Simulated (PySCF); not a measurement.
Computed properties of CClF2NOSi, SMILES [Si](Cl)(F)(F)N=C=O

Si(Cl)(F)2(NCO) (CClF₂NOSi), SMILES Cl[Si](F)(F)N=C=O. Coordinates come from a B3LYP-D3(BJ)/def2-SVP optimisation. The structure was generated by enumeration, and PubChem lists no compound with its InChIKey, so it may never have been made. One conformer was computed; it need not be the lowest. All values are computed for the isolated molecule unless a solvent is named; none is compared with measurement here.

**Structure.** The optimised structure has Cs symmetry. All 15 harmonic modes at B3LYP-D3(BJ)/def2-SVP (PySCF) are real, so it is a minimum. With heavy atoms numbered as in [O:1]=[C:2]=[N:3][Si:4]([F:5])([F:6])[Cl:7], the shortest bond between them is O1–C2 at 1.165 Å and the longest Si4–Cl7 at 2.030 Å.

**Vibrations.** The strongest infrared lines (harmonic, unscaled, degenerate partners summed) lie at 2467 cm⁻¹ (1505 km/mol, C 70 %, N 18 %, O 12 %), 698 cm⁻¹ (367 km/mol, Si 68 %, O 14 %, Cl 9 %), 917 cm⁻¹ (222 km/mol, F 55 %, Si 43 %). The softest mode is at 43 cm⁻¹ and the zero-point energy is 14.1 kcal/mol.

**Electronic structure.** B3LYP/def2-TZVP (PySCF) places the frontier levels at -9.37 and -0.47 eV, a gap of 8.90 eV, and gives a dipole moment of 0.59 D and a mean polarisability of 51.6 bohr³. PBE/def2-TZVP (PySCF) at the same geometry gives -8.18 and -1.24 eV, so its gap is 1.96 eV narrower. An orbital gap is neither the optical nor the fundamental gap.

**Excitations.** TDDFT-M06-2X/def2-SVPD (PySCF) has S1 at 7.01 eV (177 nm, f = 0.000, dark); the most intense of the 10 singlets computed lies at 8.85 eV (f = 0.09). T1 (TDA) is at 6.65 eV. TDDFT-PBE/def2-SVPD (PySCF) puts S1 at 6.98 eV. No vertical singlet excitation falls in the visible range (under 3.1 eV).

**NMR.** GIAO shifts at B3LYP/pcSseg-1 (PySCF) (non-relativistic, atoms alike by connectivity averaged): ¹³C at 124.8 ppm against TMS; ²⁹Si at -83.4 ppm against TMS; ¹⁹F at -133.7 ppm against CFCl3. Without spin–orbit terms, shifts of atoms bonded to Cl or Br come out too high.

**Solvation.** SMD-B3LYP/6-31G* (PySCF) gives 3.4 kcal/mol in water, 0.6 kcal/mol in methanol, -2.0 kcal/mol in benzene (1 M in both phases, gas-phase geometry); of these solvents benzene holds the molecule best.
